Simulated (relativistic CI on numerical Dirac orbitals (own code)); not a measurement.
Hs35+: computed level list

Computed by Dirac-Coulomb-Breit CI, separate exchange-only KLI orbitals for each configuration, model QED, unscaled Slater integrals (own radial code, finite nucleus).

Configurations in the expansion (outside the closed core [Kr] 4d10 4f14): 5s²5p⁶5d⁵, 5s²5p⁶5d⁴5f, 5s²5p⁵5d⁶, 5s²5p⁶5d⁴5g, 5s²5p⁶5d⁴6s, 5s²5p⁵5d⁵5f, 5s5p⁶5d⁶, 5s²5p⁶5d³5f6s, 5s²5p⁶5d⁴6p, 5s²5p⁵5d⁵5g, 5s5p⁶5d⁵5f, 5s²5p⁶5d³6s6p, 5s²5p⁶5d⁴6d, 5s²5p⁶5d⁴7s, 5s²5p⁶5d³6s², 5s²5p⁶5d²5f6s², 5s²5p⁶5d²5g6s², 5s²5p⁵5d³5f6s², 5p⁶5d⁷, 5p⁵5d⁸, 5p⁵5d⁷5f. Double excitations out of closed p, d and f shells are left out; levels of such configurations are missing from the list, as are those of other unlisted configurations, and high levels can miss mixing partners. These lack a partner that the ground configuration has and come out too high: 5s²5p⁵5d⁵5g.

The lowest level is 5s²5p⁶5d⁵ ²D5/2, with 26 % of that term; Hund's rules for 5s²5p⁶5d⁵ give ⁶S with J = 5/2, of which the calculation keeps J, while another term leads.

```tsv
No.	Configuration	Term	J	E (cm⁻¹)	%	Next component (%)	Landé g
1	5s²5p⁶5d⁵	²D	5/2	0	26	23 ⁴P	1.256
2	5s²5p⁶5d⁵	⁶S	5/2	213205	32	22 ²F	1.334
3	5s²5p⁶5d⁵	⁴G	7/2	243057	30	24 ²F	1.173
4	5s²5p⁶5d⁵	²H	11/2	248325	45	29 ⁴G	1.099
5	5s²5p⁶5d⁵	⁴D	3/2	248571	39	26 ⁴P	1.140
6	5s²5p⁶5d⁵	²G	9/2	261151	35	24 ⁴G	1.135
7	5s²5p⁶5d⁵	²D	5/2	271907	37	23 ⁴D	1.128
8	5s²5p⁶5d⁵	²F	7/2	281707	40	36 ²G	1.064
9	5s²5p⁶5d⁵	⁴P	1/2	282515	35	34 ²S	1.737
10	5s²5p⁶5d⁵	²D	3/2	332895	64	19 ⁴F	0.800
11	5s²5p⁶5d⁵	⁶S	5/2	454616	37	26 ²D	1.338
12	5s²5p⁶5d⁵	⁴D	7/2	477223	52	42 ⁴G	1.214
13	5s²5p⁶5d⁵	⁴G	11/2	479810	50	48 ²I	1.098
14	5s²5p⁶5d⁵	⁴G	9/2	484548	64	34 ²G	1.148
15	5s²5p⁶5d⁵	²I	13/2	494973	99	1 5s²5p⁵5d⁵5f ²I	1.073
16	5s²5p⁶5d⁵	⁴D	1/2	495616	78	19 ²S	0.437
17	5s²5p⁶5d⁵	²F	5/2	503485	42	32 ⁴D	1.018
18	5s²5p⁶5d⁵	⁴P	3/2	504761	53	35 ⁴F	1.167
19	5s²5p⁶5d⁵	²H	9/2	521165	51	48 ⁴F	1.111
20	5s²5p⁶5d⁵	²G	7/2	524199	60	35 ²F	0.989
21	5s²5p⁶5d⁵	²D	3/2	529408	82	16 ⁴D	0.869
22	5s²5p⁶5d⁵	⁴F	5/2	530932	65	26 ²D	1.056
23	5s²5p⁶5d⁵	⁴P	1/2	548310	49	42 ²P	1.756
24	5s²5p⁶5d⁵	²G	7/2	549991	48	31 ²F	1.035
25	5s²5p⁶5d⁵	²G	9/2	569954	80	11 ²H	1.104
26	5s²5p⁶5d⁵	²P	3/2	606037	74	23 ²D	1.186
27	5s²5p⁶5d⁵	²D	5/2	620232	81	9 ²F	1.185
28	5s²5p⁶5d⁵	⁴P	5/2	727994	34	26 ²F	1.258
29	5s²5p⁶5d⁵	²F	7/2	752159	28	27 ⁴F	1.188
30	5s²5p⁶5d⁵	²H	11/2	757787	54	26 ²I	1.079
31	5s²5p⁶5d⁵	⁴D	3/2	760062	32	28 ²D	1.024
32	5s²5p⁶5d⁵	²G	9/2	773482	49	20 ⁴F	1.122
33	5s²5p⁶5d⁵	²D	5/2	786340	56	23 ²F	1.113
34	5s²5p⁶5d⁵	²G	7/2	793464	49	37 ²F	1.025
35	5s²5p⁶5d⁵	²P	1/2	809369	42	38 ²S	1.391
36	5s²5p⁶5d⁵	²D	3/2	857249	74	15 ²P	0.853
37	5s²5p⁶5d⁵	²D	5/2	1024198	36	23 ²F	1.167
38	5p⁵5d⁶(3F)	⁴G°	11/2	1467330	42	32 ⁶F°	1.280
39	5p⁵5d⁶(1D)	²D°	5/2	1486874	31	25 ⁴P°	1.258
40	5p⁵5d⁶(3P)	⁴D°	7/2	1487535	34	21 ²F°	1.274
41	5p⁵5d⁶(3F)	⁴F°	9/2	1499304	40	23 ²G°	1.260
42	5d⁴(3P)5f	⁴G°	5/2	1512268	23	19 ²F°	0.921
43	5p⁵5d⁶(1D)	²P°	1/2	1524396	41	21 ⁴D°	1.137
44	5p⁵5d⁶(3P)	⁴D°	7/2	1556544	32	24 ²F°	1.229
45	5p⁵5d⁶(1S)	²P°	3/2	1576267	32	19 ⁴P°	1.417
```

Energies count from the lowest computed level; ° marks odd parity. Percentages are summed over parent terms; the parents shown are those of the largest component, closed shells are left out there.

The mean weight of the leading LS term, summed over parents, in these 45 levels is 48 %, and that of the leading jj configuration (from the same eigenvectors) 96 %, so jj coupling describes them better and the LS labels are nominal.

At this charge energies of transitions that change n are usually good to better than 1 %, and those within a shell (Δn = 0) to a few per cent. Terms inside the open d or f shell come out 10 to 20 % too wide with unscaled integrals.

LS names give the leading component of a level, which can be under half, so a name can repeat, a term be missing and a line seem to break the LS rules.

Cost: the run behind this took 17 s of wall time on one thread of Arm Neoverse V1. The host was shared with other jobs.
